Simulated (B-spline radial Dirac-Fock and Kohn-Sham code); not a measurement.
X-ray form factors of curium in several charge states

The computed values come from a radial finite-basis atomic code: relativistic Hartree-Fock (Dirac-Fock) wave functions, averaged over the configuration.

Configurations: Cm⁴⁰⁺ [Kr] 4d10 4f10; Cm⁴¹⁺ [Kr] 4d10 4f9; Cm⁴⁵⁺ [Kr] 4d10 4f5; Cm⁴⁶⁺ [Kr] 4d10 4f4; Cm⁴⁹⁺ [Kr] 4d10 4f1. The first column is f₀ of Cm⁴⁰⁺, the others are differences from it.

```tsv
s (Å⁻¹)	Cm⁴⁰⁺	Δ Cm⁴¹⁺	Δ Cm⁴⁵⁺	Δ Cm⁴⁶⁺	Δ Cm⁴⁹⁺
0	56.000	-1.000	-5.000	-6.000	-9.000
0.1	55.746	-0.989	-4.951	-5.942	-8.917
0.2	54.995	-0.958	-4.805	-5.770	-8.670
0.3	53.776	-0.909	-4.572	-5.494	-8.274
0.4	52.135	-0.843	-4.263	-5.128	-7.748
0.5	50.133	-0.765	-3.893	-4.691	-7.116
0.7	45.336	-0.588	-3.045	-3.684	-5.656
0.9	39.994	-0.408	-2.171	-2.643	-4.128
1.1	34.678	-0.251	-1.388	-1.705	-2.732
1.4	27.654	-0.083	-0.522	-0.659	-1.138
```
